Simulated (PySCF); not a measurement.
Job file and geometry (Å, from GFN2-xTB) of an NMR shielding run on `C#[C][GeH]([CH2]C=C)[CH2]C=C`, C$_{8}$H$_{12}$Ge, GIAO PBE0/pcSseg-1 NMR shielding, non-relativistic, gas phase (PySCF); density fitting, a coarse starting grid and PySCF grid level 2 are the driver's defaults:

```
$ OMP_NUM_THREADS=1 python probes_run.py task.json out

{"job": {"kind": "nmr", "xc": "PBE0", "basis": "pcSseg-1"}, "charge": 0, "multiplicity": 1}
C     -0.921388     3.745823    -0.107035
C     -0.489769     2.665611    -0.413808
Ge     0.162647     0.922967    -0.846581
C     -1.397194    -0.311259    -1.066677
C     -2.119722    -0.467034     0.221244
C     -2.138459    -1.574167     0.942707
C      1.382682     0.323504     0.619264
C      1.801215    -1.086330     0.417328
C      2.992134    -1.459874    -0.016659
H     -1.294126     4.696450     0.151522
H      0.908930     1.063263    -2.161365
H     -1.035325    -1.274059    -1.428690
H     -2.059818     0.113908    -1.822783
H     -2.632024     0.420734     0.573370
H     -2.660872    -1.635560     1.882353
H     -1.642364    -2.473537     0.613063
H      0.831914     0.425267     1.556320
H      2.247780     0.986098     0.653959
H      1.042513    -1.829491     0.630393
H      3.764287    -0.739787    -0.235932
H      3.248039    -2.495585    -0.162462
```

Problem. What does the program print?

Solution. 
```
coarse grid: 78520 points
cycle   1  E = -2387.9351683059  dE =  2.450e-01  |g| = 1.020e+00  |ddm| = 4.336e+00
cycle   2  E = -2387.8981407973  dE =  3.703e-02  |g| = 1.084e+00  |ddm| = 1.438e+00
cycle   3  E = -2388.0593094355  dE = -1.612e-01  |g| = 8.813e-02  |ddm| = 8.584e-01
cycle   4  E = -2388.0601960896  dE = -8.867e-04  |g| = 3.803e-02  |ddm| = 1.097e-01
cycle   5  E = -2388.0605180193  dE = -3.219e-04  |g| = 1.517e-02  |ddm| = 4.176e-02
cycle   6  E = -2388.0605696285  dE = -5.161e-05  |g| = 4.488e-03  |ddm| = 1.280e-02
cycle   7  E = -2388.0605740059  dE = -4.377e-06  |g| = 1.960e-03  |ddm| = 4.373e-03
final grid: 167168 points
cycle   8  E = -2388.0606202016  dE =  2.669e-06  |g| = 3.835e-03  |ddm| = 4.915e-03
cycle   9  E = -2388.0606077429  dE =  1.246e-05  |g| = 8.004e-03  |ddm| = 7.981e-03
cycle  10  E = -2388.0606238216  dE = -1.608e-05  |g| = 6.745e-04  |ddm| = 5.386e-03
cycle  11  E = -2388.0606239364  dE = -1.149e-07  |g| = 4.950e-05  |ddm| = 5.074e-04
cycle  12  E = -2388.0606239371  dE = -7.208e-10  |g| = 1.232e-05  |ddm| = 7.552e-05
converged SCF energy = -2388.0606239371

GIAO shielding tensors (ppm)
atom      isotropic    diamagn.    paramagn.     s11        s22        s33       span
  0 C       83.628     261.246    -177.618     -2.639      1.618    251.904    254.543
  1 C       97.336     268.783    -171.448     -3.391      2.226    293.172    296.563
  2 Ge    1450.231    2755.566   -1305.335   1371.645   1445.383   1533.664    162.019
  3 C      160.675     251.280     -90.605    143.761    157.414    180.852     37.091
  4 C       42.886     257.470    -214.584    -80.811     45.379    164.090    244.901
  5 C       66.933     254.673    -187.740    -44.896     89.384    156.311    201.208
  6 C      160.784     250.829     -90.044    136.264    156.944    189.145     52.881
  7 C       44.855     257.002    -212.147    -79.060     49.436    164.190    243.250
  8 C       66.702     252.447    -185.745    -45.656     88.818    156.943    202.599
  9 H       29.879      34.038      -4.159     24.386     24.615     40.637     16.251
 10 H       27.189      29.096      -1.907     20.966     22.020     38.581     17.615
 11 H       29.660      32.802      -3.141     26.653     27.469     34.859      8.206
 12 H       29.547      29.957      -0.410     25.200     27.433     36.008     10.808
 13 H       25.233      32.118      -6.885     22.392     24.035     29.272      6.880
 14 H       26.383      29.487      -3.105     23.151     25.303     30.694      7.543
 15 H       26.333      32.030      -5.697     22.371     25.806     30.822      8.451
 16 H       29.401      32.415      -3.014     26.022     28.093     34.088      8.066
 17 H       29.590      31.813      -2.223     24.841     28.714     35.216     10.375
 18 H       25.536      33.944      -8.408     22.672     23.905     30.030      7.357
 19 H       26.368      30.574      -4.206     22.675     25.238     31.190      8.515
 20 H       26.531      29.124      -2.593     23.288     25.216     31.089      7.800
```

Relativistic effects, spin–orbit coupling among them, are left out; they matter for Ge and for the light atoms bonded to it.

Size and cost of the density-fitted run: 237 basis functions, 86 s wall time on 1 thread of an Arm Neoverse N1, shared host; peak memory 1 GiB.
